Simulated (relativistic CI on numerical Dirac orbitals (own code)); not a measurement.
**Line list: Electric-dipole lines, Es XXI**

Computed by Dirac-Coulomb-Breit CI, separate exchange-only KLI orbitals for each configuration, model QED (radiative potential, 1s self-energy scaled to tabulated hydrogen-like ionisation energies), unscaled Slater integrals (own radial code, finite nucleus).

Configuration list (outside the closed core [Kr] 4d10 4f14 5s2): 5p6 5d10 6s, 5p6 5d10 5f, 5p6 5d10 6p, 5p6 5d10 6d, 5p6 5d9 6s 5f, 5p6 5d10 6f, 5p6 5d9 6s2, 5p6 5d10 6g, 5p6 5d10 5g, 5p6 5d10 7s, 5p6 5d9 6s 5g, 5p6 5d9 6s 6p, 5p5 5d10 6s 5f, 5p6 5d10 7p, 5p6 5d10 7d, 5p6 5d9 6s 6d, 5p6 5d10 8s, 5p6 5d10 8p, 5p5 5d10 6s 5g. Double excitations out of closed p, d and f shells are left out; levels of such configurations are missing from the list, as are those of other unlisted configurations, and high levels can miss mixing partners.

```
λ vac (Å)                        Lower                         Upper   A (s⁻¹)  log gf  S velocity/length
   63.086       5p6 5d10 6s 2S_1/2 [1]      5p6 5d10 7p 2P°_3/2 [71]  2.40e+12    0.76               0.57
   65.340       5p6 5d10 6s 2S_1/2 [1]    5p6 5d9 6s 5f 2P°_1/2 [67]  6.61e+12    0.93               0.63
   65.769       5p6 5d10 6s 2S_1/2 [1]    5p6 5d9 6s 6p 2P°_3/2 [65]  1.07e+12    0.44               0.73
   65.959       5p6 5d10 6s 2S_1/2 [1]    5p6 5d9 6s 6p 2P°_1/2 [63]  1.28e+12    0.22               0.44
   66.800       5p6 5d10 6s 2S_1/2 [1]    5p6 5d9 6s 5f 2P°_3/2 [61]  5.44e+12    1.16               0.60
   84.093  5p6 5d9 6s 5f 4H°_11/2 [13]   5p5 5d10 6s 5f 4G_9/2 [144]  5.72e+11    0.78               0.91
   84.182   5p6 5d9 6s 5f 2H°_9/2 [14]   5p5 5d10 6s 5f 2G_7/2 [145]  6.12e+11    0.72               0.91
   84.213  5p6 5d9 6s 5f 4H°_13/2 [16]  5p5 5d10 6s 5f 4G_11/2 [146]  5.16e+11    0.82               0.93
   89.956   5p6 5d9 6s 5f 4H°_7/2 [36]    5p6 5d9 6s 5g 4I_9/2 [157]  7.73e+11    0.97               0.95
   90.235   5p6 5d9 6s 5f 2H°_9/2 [14]   5p6 5d9 6s 5g 2I_11/2 [132]  7.28e+11    1.03               0.98
   90.300   5p6 5d9 6s 5f 4G°_9/2 [20]   5p6 5d9 6s 5g 4H_11/2 [138]  4.00e+11    0.77               0.95
   90.324   5p6 5d9 6s 5f 2H°_9/2 [37]   5p6 5d9 6s 5g 4I_11/2 [158]  5.90e+11    0.94               0.96
   90.515  5p6 5d9 6s 5f 4H°_11/2 [13]   5p6 5d9 6s 5g 4I_13/2 [131]  6.41e+11    1.04               0.98
   91.353      5p6 5d10 5f 2F°_5/2 [2]       5p6 5d10 5g 2G_7/2 [34]  7.65e+11    0.88               0.91
   91.806  5p6 5d9 6s 5f 2H°_11/2 [23]   5p6 5d9 6s 5g 2I_13/2 [134]  6.32e+11    1.05               0.98
   91.890  5p6 5d9 6s 5f 4H°_13/2 [16]   5p6 5d9 6s 5g 4I_15/2 [126]  7.62e+11    1.19               0.98
   92.253  5p6 5d9 6s 5f 2H°_11/2 [46]   5p6 5d9 6s 5g 2I_13/2 [161]  7.69e+11    1.14               0.96
   92.493   5p6 5d9 6s 5f 2G°_9/2 [29]   5p6 5d9 6s 5g 2H_11/2 [142]  5.96e+11    0.96               0.95
   92.497  5p6 5d9 6s 5f 4G°_11/2 [26]   5p6 5d9 6s 5g 4H_13/2 [136]  6.75e+11    1.08               0.94
   93.413      5p6 5d10 5f 2F°_7/2 [3]       5p6 5d10 5g 2G_9/2 [33]  7.57e+11    1.00               0.91
   151.66      5p6 5d10 6p 2P°_1/2 [4]        5p6 5d10 6d 2D_3/2 [6]  2.23e+11    0.49               0.95
   181.17       5p6 5d9 6s2 2D_5/2 [8]    5p6 5d9 6s 6p 2D°_5/2 [70]  1.85e+11    0.74               0.86
   184.18      5p6 5d9 6s2 2D_3/2 [19]    5p6 5d9 6s 6p 2F°_5/2 [77]  1.78e+11    0.73               0.86
   184.98       5p6 5d9 6s2 2D_5/2 [8]    5p6 5d9 6s 6p 2F°_7/2 [69]  1.78e+11    0.86               0.86
   185.59       5p6 5d9 6s2 2D_5/2 [8]    5p6 5d9 6s 6p 2P°_3/2 [68]  1.68e+11    0.54               0.86
   193.14       5p6 5d10 6d 2D_3/2 [6]      5p6 5d10 6f 2F°_5/2 [59]  1.84e+11    0.79               0.95
   194.01       5p6 5d10 6s 2S_1/2 [1]       5p6 5d10 6p 2P°_3/2 [5]  7.36e+10    0.22               0.59
   206.43       5p6 5d10 6d 2D_5/2 [7]      5p6 5d10 6f 2F°_7/2 [60]  1.71e+11    0.94               0.95
   221.22     5p6 5d10 6f 2F°_7/2 [60]       5p6 5d10 6g 2G_9/2 [82]  1.71e+11    1.10               0.99
   224.08      5p6 5d10 6p 2P°_3/2 [5]        5p6 5d10 6d 2D_5/2 [7]  1.04e+11    0.67               0.94
```

Terms are leading LS components. Brackets give the number of a level in order of energy, since labels repeat. The list gives strong lines, with weight on those to low levels, among the lowest 184 of 207 levels, so that lines to higher ones, which can be the strongest, are missing. Levels whose partners in the same complex of configurations lie outside the list can be far off, and so can their lines. Rates are taken at the computed energies, electric ones in the length gauge. A velocity-to-length ratio far from 1 marks an uncertain rate.

At this charge transitions that keep the count of f electrons are usually good to a few per cent. Levels that differ in their count of f electrons can be misplaced by several ten thousand cm⁻¹, since the correlation energy of f electrons is missing or only estimated; rates across such gaps can be off by orders of magnitude.

LS names give the leading component of a level, which can be under half, so a name can repeat, a term be missing and a line seem to break the LS rules.

The run behind this took 1.7 s on one thread of Arm Neoverse V2. The host was shared with other jobs.
